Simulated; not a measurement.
Reactions of AlBrClH$_{3}$OSi, SMILES `[SiH3][O][Al]([Cl])[Br]`.

Gas-phase electronic energies from the program, PBE0-D4/def2-TZVP geometries. CCSD(T)/CBS adds triple-zeta CCSD(T) − MP2 to the extrapolated MP2 energy (def2 sets, frozen cores). DFT in def2-TZVPP. For Br, Ge, Mg, Sc, Se outer-core shells are correlated without core-valence functions, which leaves a few kJ/mol of doubt a bond. Scalar relativity is left out up to krypton. Each species was taken in one conformer, which may not be the lowest.

```json
{"reaction": "`[SiH3][O][Al]([Cl])[Br]` + `[NH2][Sc]([OH])[Cl]` → `[Cl][Al]([Cl])[Br]` + `[NH2][Sc]([OH])[O][SiH3]`", "CCSD(T)/CBS(def2) (kJ/mol)": "24"}
{"reaction": "`[SiH3][O][Al]([Cl])[Br]` + H₂Se → `[SiH3][SeH]` + `[OH][Al]([Cl])[Br]`", "CCSD(T)/CBS(def2) (kJ/mol)": "47"}
{"reaction": "`[SiH3][O][Al]([Cl])[Br]` + `OCS` → `[SiH3]OCS` + `[OH][Al]([Cl])[Br]`", "CCSD(T)/CBS(def2) (kJ/mol)": "20"}
{"reaction": "`[SiH3][O][Al]([Cl])[Br]` + `[CH3][Mg][OH]` → `[CH3][Mg][O][SiH3]` + `[OH][Al]([Cl])[Br]`", "CCSD(T)/CBS(def2) (kJ/mol)": "-18"}
{"reaction": "`[SiH3][O][Al]([Cl])[Br]` + `OBCO` → `OCBO[SiH3]` + `[OH][Al]([Cl])[Br]`", "CCSD(T)/CBS(def2) (kJ/mol)": "?"}
{"reaction": "`[SiH3][O][Al]([Cl])[Br]` + `BC[SiH2]F` → `[SiH3][O][AlH][Br]` + `BC[SiH](F)Cl`", "CCSD(T)/CBS(def2) (kJ/mol)": "46"}
{"reaction": "`[SiH3][O][Al]([Cl])[Br]` + `[OH][GeH2][SiH3]` → `[SiH3][O][GeH2][SiH3]` + `[OH][Al]([Cl])[Br]`", "CCSD(T)/CBS(def2) (kJ/mol)": "?"}
{"reaction": "`[SiH3][O][Al]([Cl])[Br]` + `CCCS` → `C[CH2][Al]([Cl])[Br]` + `[SiH3]OCS`", "CCSD(T)/CBS(def2) (kJ/mol)": "214"}
{"reaction": "`[SiH3][O][Al]([Cl])[Br]` + `NBS` → `[SiH3]NBS` + `[OH][Al]([Cl])[Br]`", "CCSD(T)/CBS(def2) (kJ/mol)": "?"}
```

(1) Fill in the missing values. (Estimate.)

Largest T1 diagnostic: 0.015, for `[NH2][Sc]([OH])[O][SiH3]`.

Results:

(1) Computed: `[SiH3][O][Al]([Cl])[Br]` + `OBCO` → `OCBO[SiH3]` + `[OH][Al]([Cl])[Br]`: +32.3 kJ/mol; `[SiH3][O][Al]([Cl])[Br]` + `[OH][GeH2][SiH3]` → `[SiH3][O][GeH2][SiH3]` + `[OH][Al]([Cl])[Br]`: +3.6 kJ/mol; `[SiH3][O][Al]([Cl])[Br]` + `NBS` → `[SiH3]NBS` + `[OH][Al]([Cl])[Br]`: +63.8 kJ/mol.

Wall times of runs on species here (3 to 12 atoms): PBE0-D4/def2-TZVPP single point (22 runs), 0.56 to 8 s each on 2 to 4 threads, plus one NVIDIA H100 GPU for one of the runs; PBE0-D4/def2-TZVP vibrational analysis (19 runs), 4.5 s to 5.9 min each on 2 to 4 threads, plus one NVIDIA H100 GPU for one of the runs. They ran on various AMD EPYC, Arm Neoverse and Intel Xeon processors (where recorded). Some hosts and some GPUs were shared, and the program was a development build.
